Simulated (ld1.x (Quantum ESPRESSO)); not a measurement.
## How hard is this manganese RRKJ potential?

- Element: manganese
- Generator: ld1.x (Quantum ESPRESSO) 7.5
- Type: norm-conserving RRKJ (Kleinman–Bylander form)
- Functional: PBE
- Relativity: scalar-relativistic
- Frozen core: [Ne]
- Valence charge: 15
- Reference configuration: 3s2 3p6 3d5 4s2 4p0
- Partial waves: 3p (bound): rc 0.95 bohr; 3d (bound): rc 1.65 bohr; 3s (bound): rc 1.05 bohr
- Local potential: the s channel
- Core correction: Bessel-smoothed model core, default radius (core density twice the valence density)

Occupied shells without a wave of their own: 4s. They enter only through the test configuration that unscreens the potential, and ld1.x also counts them in the model core charge.

The pseudo-atom Hamiltonian at the reference potential is diagonalised in spherical Bessel functions j_l(qr) that vanish at 20 bohr, with q² up to the cutoff. All-electron valence levels (Ry): 3p -4.0125, 4p -0.1007, 3d -0.4976, 3s -6.3120, 4s -0.3754.

Problem. How do the lowest levels (Ry) of each channel move with the cutoff, and are there ghosts?

Solution.

```json
{"cutoff (Ry)": "8", "p #1": "-1.6442", "p #2": "-0.0246", "p #3": "0.0717", "d #1": "0.0532", "s #1": "-5.6530", "s #2": "-0.3125", "s #3": "0.0096", "f #1": "0.1098", "f #2": "0.2320", "Σ f·Δε (mRy)": "18434.3"}
{"cutoff (Ry)": "21", "p #1": "-3.4282", "p #2": "-0.0774", "p #3": "0.0518", "d #1": "0.0464", "s #1": "-5.9646", "s #2": "-0.3677", "s #3": "0.0035", "f #1": "0.1098", "f #2": "0.2320", "Σ f·Δε (mRy)": "6962.1"}
{"cutoff (Ry)": "45", "p #1": "-3.9591", "p #2": "-0.0996", "p #3": "0.0467", "d #1": "-0.4238", "s #1": "-6.2305", "s #2": "-0.3805", "s #3": "0.0023", "f #1": "0.1098", "f #2": "0.2320", "Σ f·Δε (mRy)": "868.7"}
{"cutoff (Ry)": "90", "p #1": "-3.9858", "p #2": "-0.1006", "p #3": "0.0465", "d #1": "-0.4975", "s #1": "-6.2987", "s #2": "-0.3873", "s #3": "0.0016", "f #1": "0.1098", "f #2": "0.2320", "Σ f·Δε (mRy)": "189.6"}
{"cutoff (Ry)": "160", "p #1": "-4.0123", "p #2": "-0.1019", "p #3": "0.0462", "d #1": "-0.4977", "s #1": "-6.3115", "s #2": "-0.3880", "s #3": "0.0016", "f #1": "0.1098", "f #2": "0.2320", "Σ f·Δε (mRy)": "3.1"}
{"cutoff (Ry)": "300", "p #1": "-4.0126", "p #2": "-0.1019", "p #3": "0.0462", "d #1": "-0.4977", "s #1": "-6.3120", "s #2": "-0.3880", "s #3": "0.0016", "f #1": "0.1098", "f #2": "0.2320", "Σ f·Δε (mRy)": "0.2"}
{"cutoff (Ry)": "400", "p #1": "-4.0126", "p #2": "-0.1019", "p #3": "0.0462", "d #1": "-0.4977", "s #1": "-6.3121", "s #2": "-0.3880", "s #3": "0.0016", "f #1": "0.1098", "f #2": "0.2320", "Σ f·Δε (mRy)": "0.0"}
```

Result: no extra level below or beside the all-electron valence levels (p, d, s, f tested); 10 mRy is reached at 160 Ry and 1 mRy at 230 Ry.

ld1.x takes every shell without a wave as core, so the model core holds the 4s electrons as well and exchange and correlation see them twice. This cancels in the reference configuration, but the file is broken for other ones, and its errors say nothing about a proper core correction. Its largest configuration-test error is -1796 meV.

The run behind this took 3.3 s (wall time) on one thread (processor not recorded).
